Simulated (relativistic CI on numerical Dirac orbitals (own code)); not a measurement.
## Sensitivity of the levels of Cf55+ to α and to the nuclear radius

These numbers are calculated, not measured: Dirac-Coulomb-Breit CI, KLI orbitals optimised for each configuration, derivatives by finite differences, unscaled Slater integrals, QED left out (own radial code, finite nucleus).

Configurations in the expansion (outside the closed core [Ar] 3d10): 4s²4p⁶4d⁷, 4s²4p⁶4d⁶4f, 4s²4p⁵4d⁸, 4s²4p⁴4d⁹, 4s4p⁶4d⁸, 4p⁶4d⁹, 4s²4p⁶4d⁶5s, 4s4p⁵4d⁹. Levels of other configurations are missing.

With x = (α/α₀)² − 1 an excitation energy changes as ω = ω₀ + qx; K = 2q/ω₀ is the relative enhancement. Terms are leading LS components, so labels can repeat. The field-shift factor is F = δν/δ⟨r²⟩ for the transition from the lowest level.

Lowest level 4s²4p⁶4d⁷ ⁴F9/2.

```csv
Level,ω₀ (cm⁻¹),q (cm⁻¹),F (GHz/fm²)
4s²4p⁶4d⁷ ²P3/2,55941,4126,-3.22
4s²4p⁶4d⁷ ²D5/2,93959,8926,1.1
4s²4p⁶4d⁷ ⁴F7/2,607277,651300,71.2
4s²4p⁶4d⁷ ⁴F9/2,641360,646100,71.6
4s²4p⁶4d⁷ ⁴P3/2,652064,653500,71.4
4s²4p⁶4d⁷ ⁴P5/2,664870,656200,71.7
4s²4p⁶4d⁷ ²P1/2,668111,653000,67.5
4s²4p⁶4d⁷ ²H11/2,685636,645300,73.7
4s²4p⁶4d⁷ ²F7/2,716541,653100,72
4s²4p⁶4d⁷ ²F5/2,730437,647900,72
4s²4p⁶4d⁷ ²D3/2,817752,654500,74.4
4s²4p⁶4d⁷ ⁴F5/2,1248343,1.3e+06,142
4s²4p⁶4d⁷ ⁴P3/2,1267796,1.304e+06,140
4s²4p⁶4d⁷ ⁴P1/2,1295321,1.304e+06,138
4s²4p⁶4d⁷ ²H9/2,1297841,1.297e+06,144
4s²4p⁶4d⁷ ²G7/2,1306773,1.295e+06,142
4s²4p⁶4d⁷ ²D5/2,1422380,1.303e+06,144
4s²4p⁶4d⁷ ²D3/2,1922862,1.954e+06,210
4s²4p⁶4d⁶4f ⁴G°9/2,2445559,28080,147
4s²4p⁶4d⁶4f ⁴F°7/2,2476800,42950,149
4s²4p⁶4d⁶4f ⁴H°11/2,2478162,32370,149
4s²4p⁶4d⁶4f ⁴D°5/2,2496757,35270,149
4s²4p⁶4d⁶4f ⁴D°1/2,2503812,35560,149
```

At this charge energies of transitions that change n are usually good to better than 1 %, and those within a shell (Δn = 0) to a few per cent.

Task: Which transition from the lowest level has the largest |K|?

Result: 4s²4p⁶4d⁷ ⁴F7/2 at 607277 cm⁻¹, K = 2.14.
